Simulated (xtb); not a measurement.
H3O4Si, charge -1, singlet, at a GFN2-xTB geometry (a state made from the parent by changing its charge); GFN2-xTB in xtb.

This input is right and runs as meant.

Input for xtb:
```
$ xtb mol.xyz --gfn 2 --chrg -1 --uhf 0 --json

# file mol.xyz
8

O     -1.31458623     0.85705879     0.59934530
Si    -0.10770872     0.07022187     0.04910649
O     -0.46239347    -1.27023875    -0.90634213
O      0.95474061     0.92571550    -0.93823848
O      0.93878283    -0.58851749     1.19210076
H     -1.07793761    -1.02365804    -1.58764814
H      1.21195533     1.73324700    -0.50741603
H      0.44155444    -1.08483948     1.83264969
```

It converges to -19.91487 Eh.

Edit:
```diff
 # file mol.xyz
-8
+7
```

### Question
Predict the outcome of the edited job.

### Answer
The first line of the XYZ file counts one atom too few, so the last H is dropped and a different species, H2O4Si with charge -1 and an odd number of electrons, is computed. The run ends without an error, but with the wrong result: -19.30526 Eh against -19.91487 Eh for the correct input (382.5 kcal/mol). Signs: gap 10.26 eV in place of 9.71 eV; gradient norm 0.085 Eh/bohr in place of 0.000 Eh/bohr.

Edit:
```diff
-$ xtb mol.xyz --gfn 2 --chrg -1 --uhf 0 --json
+$ xtb mol.xyz --gfn 3 --chrg -1 --uhf 0 --json
```

### Question
What does the program do after this edit?

### Answer
--gfn 3 names no method. The program accepts it and gives the same energy as the correct input, -19.91487 Eh, so here the slip does no harm.

Edit:
```diff
-O     -1.31458623     0.85705879     0.59934530
+O    -1.31458623    0.85705879
```

### Question
What happens when this is run?

### Answer
The z coordinate of atom 1 was lost. The program stops before any SCF cycle: `-1- Error: Could not parse coordinates from xyz file`.

Edit:
```diff
-O     -1.31458623     0.85705879     0.59934530
-Si    -0.10770872     0.07022187     0.04910649
-O     -0.46239347    -1.27023875    -0.90634213
-O      0.95474061     0.92571550    -0.93823848
-O      0.93878283    -0.58851749     1.19210076
-H     -1.07793761    -1.02365804    -1.58764814
-H      1.21195533     1.73324700    -0.50741603
-H      0.44155444    -1.08483948     1.83264969
+O    -2.48420794    1.61960639    1.13259847
+Si   -0.20353998    0.13270010    0.09279782
+O    -0.87379702   -2.40040335   -1.71273840
+O     1.80419827    1.74934876   -1.77301377
+O     1.77404244   -1.11213688    2.25274395
+H    -2.03700686   -1.93443334   -3.00022017
+H     2.29026365    3.27536214   -0.95887733
+H     0.83441696   -2.05004951    3.46320600
```

### Question
What happens when this is run?

### Answer
Coordinates in bohr were typed where the program reads ångström. The run ends without an error, but with the wrong result: -18.83442 Eh against -19.91487 Eh for the correct input (678.0 kcal/mol). Signs: gap 0.04 eV in place of 9.71 eV; gradient norm 0.196 Eh/bohr in place of 0.000 Eh/bohr.
